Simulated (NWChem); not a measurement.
System meant: InAsH$_{6}$; SMILES of its parts [AsH3].[InH3]

The following NWChem deck was run.

```
start job
memory heap 200 mb stack 900 mb global 1100 mb
geometry units angstroms noautoz
  In    -0.005098     1.237713    -0.008236
  H      1.061006     1.242153     1.365877
  H      0.646834     1.515716    -1.596711
  H     -1.722079     1.358063     0.242030
  As    -0.019342    -1.671769    -0.281412
  H      1.260880    -2.428480    -0.566551
  H     -0.848260    -2.340009    -1.358067
  H     -0.483289    -2.556595     0.856330
end
basis spherical
  * library def2-svp
end
ecp
  In library def2-ecp
end
dft
  xc b3lyp
  iterations 4
  mulliken
end
task dft energy
```

End of the output:

```
    Atom       Charge   Shell Charges
 -----------   ------   -------------------------------------------------------
    1 In  21    20.98   1.39  0.54  0.66  0.43  3.03  2.86  1.18  0.75  9.33  0.81
    2 H    1     1.11   0.59  0.50  0.02
    3 H    1     1.11   0.59  0.50  0.02
    4 H    1     1.11   0.59  0.50  0.02
    5 As  33    32.60   2.00  2.00  1.95  0.96  0.45  5.99  5.80  1.66  1.64  7.81  2.04  0.29
    6 H    1     1.03   0.61  0.37  0.04
    7 H    1     1.03   0.61  0.37  0.04
    8 H    1     1.03   0.61  0.37  0.04

 center of mass
 --------------
 x =   0.00010279 y =  -0.08411100 z =  -0.00002575

 moments of inertia (a.u.)
 ------------------
        1495.874678265251           0.000000000000           0.000000000000
           0.000000000000          50.760904375671          -0.000000000000
           0.000000000000          -0.000000000000        1495.887920508450

     Multipole analysis of the density
     ---------------------------------

     L   x y z        total         alpha         beta         nuclear
     -   - - -        -----         -----         ----         -------
     0   0 0 0     -0.000000    -30.000000    -30.000000     60.000000

     1   1 0 0      0.000694      0.001742      0.001742     -0.002791
     1   0 1 0      1.320132    -31.544158    -31.544158     64.408448
     1   0 0 1      0.000020     -0.000124     -0.000124      0.000269

     2   2 0 0    -36.195029    -30.692494    -30.692494     25.189959
     2   1 1 0      0.005928      0.014882      0.014882     -0.023836
     2   1 0 1      0.000479      0.000239      0.000239      0.000001
     2   0 2 0    -31.075552   -285.096061   -285.096061    539.116571
     2   0 1 1     -0.003155     -0.007818     -0.007818      0.012482
     2   0 0 2    -36.195761    -30.686291    -30.686291     25.176822

 ------------------------------------------------------------------------
 dft energy failed                                                                                  0
 ------------------------------------------------------------------------
 ------------------------------------------------------------------------
  current input line :
    24: task dft energy
 ------------------------------------------------------------------------
 ------------------------------------------------------------------------
 This type of error is most commonly associated with calculations not reaching convergence criteria
 ------------------------------------------------------------------------
 For more information see the NWChem manual at https://nwchemgit.github.io

0:dft energy failed:Received an Error in Communication
```

Task: Can this run be used? If not, why, and what is the fix?

Result: The run did not converge; its last values are not results. Cause: the SCF was allowed too few iterations. This input runs:
```
start job
memory heap 200 mb stack 900 mb global 1100 mb
geometry units angstroms noautoz
  In    -0.005098     1.237713    -0.008236
  H      1.061006     1.242153     1.365877
  H      0.646834     1.515716    -1.596711
  H     -1.722079     1.358063     0.242030
  As    -0.019342    -1.671769    -0.281412
  H      1.260880    -2.428480    -0.566551
  H     -0.848260    -2.340009    -1.358067
  H     -0.483289    -2.556595     0.856330
end
basis spherical
  * library def2-svp
end
ecp
  In library def2-ecp
end
dft
  xc b3lyp
  iterations 150
  mulliken
end
task dft energy
```
It converges to -2429.39431 Ha (B3LYP/def2-SVP with def2 effective core potentials on In).
